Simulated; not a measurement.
Consider the ligand exchange at a B–S bond: `CCB(S)Cl` + HBr → `CCB(Cl)Br` + H₂S.

Calculated with an electronic-structure code (gas phase, PBE0-D4/def2-TZVP geometries, no zero-point term in ΔE). CCSD(T)/CBS is the MP2 limit (def2-TZVPP, def2-QZVPP) plus CCSD(T) − MP2 in def2-TZVPP, frozen cores. This one scheme is used for every species. Functionals use def2-TZVPP. B3LYP here is the variant with VWN-RPA as its local correlation; programs differ in this. HSE06 is defined as in plane-wave codes. For Br outer-core shells are correlated without core-valence functions, which leaves a few kJ/mol of doubt a bond. Scalar relativity is left out up to krypton. Each species was taken in one conformer, which may not be the lowest.

`CCB(S)Cl`:

Z-matrix (Å, degrees):
```
C
C 1 1.526
H 1 1.092 2 111.2
H 1 1.091 2 111.2 3 119.7
H 1 1.092 2 111.1 3 -120.0
B 2 1.564 1 116.1 3 -62.9
H 2 1.101 1 109.2 3 178.3
H 2 1.095 1 110.4 3 63.2
Cl 6 1.764 2 120.6 1 -35.4
S 6 1.792 2 124.7 1 146.8
H 10 1.344 6 96.7 2 -2.7
```

HBr:

Cartesian coordinates in Å:
```
Br 0.149 0.037 0.693
H -0.149 -0.037 -0.693
```

`CCB(Cl)Br`:

Cartesian coordinates in Å:
```
C 0.316 0.289 -1.206
C 0.033 -0.565 0.022
B -0.382 0.171 1.328
Cl -0.521 1.907 1.432
Br -0.763 -0.849 2.908
H -0.561 0.874 -1.493
H 1.128 0.994 -1.021
H 0.598 -0.331 -2.059
H -0.753 -1.303 -0.187
H 0.904 -1.185 0.276
```

H₂S:

Z-matrix (Å, degrees):
```
S
H 1 1.341
H 1 1.341 2 92.3
```

```tsv
level	ΔE (kJ/mol)	difference from CCSD(T)/CBS
PBE-D4	1.7	5.8
revPBE-D4	3.1	7.2
BLYP-D4	1.1	5.2
r2SCAN-D4	-0.7	3.4
B97M-V	0.4	4.5
PBE0-D4	0.2	4.3
B3LYP-D4	-0.3	3.8
r2SCANh-D4	-1.1	3.0
r2SCAN0-D4	-1.6	2.5
HSE06-D4	0.1	4.2
BHLYP-D4	-2.6	1.5
CAM-B3LYP-D4	-0.7	3.4
ωB97M-V	-2.8	1.3
B2PLYP	-2.5	1.6
PBE-QIDH	-2.4	1.7
PBE	0.7	4.8
revPBE	-0.3	3.8
BLYP	-0.8	3.3
r2SCAN	-1.1	3.0
PBE0	-0.6	3.5
B3LYP	-1.6	2.5
r2SCANh	-1.5	2.6
r2SCAN0	-2.0	2.1
BHLYP	-3.0	1.1
CAM-B3LYP	-1.4	2.7
LC-ωPBE	-0.9	3.2
RPA@PBE/def2-TZVPP	-3.6	0.5
HF/def2-SVP	-3.8	0.3
MP2/def2-SVP	1.0	5.1
CCSD(T)/def2-SVP	3.5	7.6
HF/def2-TZVPP	-7.2	-3.1
MP2/def2-TZVPP	-4.7	-0.6
SCS-MP2/def2-TZVPP	-4.8	-0.7
CCSD/def2-TZVPP	-4.2	-0.1
HF/def2-QZVPP	-7.1	-3.0
MP2/def2-QZVPP	-5.3	-1.2
SCS-MP2/def2-QZVPP	-5.1	-1.0
HF/CBS(def2)	-7.1	-3.0
MP2/CBS(def2)	-5.8	-1.7
CCSD/CBS(def2)	-5.3	-1.2
CCSD(T)/CBS	-4.1	0
```

Largest T1 diagnostic among the species: 0.012.

At CCSD(T), def2-SVP lies +7.6 kJ/mol from the extrapolated value and def2-TZVPP +1.1 kJ/mol. Leaving LDA and LC-ωPBE aside and taking each functional with its dispersion term where it has one, the values spread over 5.9 kJ/mol, from ωB97M-V to revPBE-D4.

CCSD(T)/CBS has its own doubt, a few kJ/mol and more with outer-core shells, so smaller differences from it don't rank the levels.

Wall-clock times of runs on species here (2 to 11 atoms): BLYP-D4/def2-TZVPP single point (4 runs), 0.2 to 2.4 s each on 2 to 4 threads; PBE0-D4/def2-TZVPP single point (4 runs), 0.25 to 4 s each on 2 to 4 threads; r2SCAN-D4/def2-TZVPP single point (4 runs), 0.45 to 5.5 s each on 2 to 4 threads; BHLYP-D4/def2-TZVPP single point (4 runs), 0.4 to 75 s each on 2 to 4 threads; CCSD(T)/def2-QZVPP single point (2 runs), 6.5 to 8 s each on 2 threads; PBE0-D4/def2-TZVP vibrational analysis (4 runs), 2.9 s to 2.9 min each on 2 to 4 threads. They ran on AMD EPYC 7R13 or Arm Neoverse V1 (where recorded). Some hosts were shared with other jobs. The program was a development build.
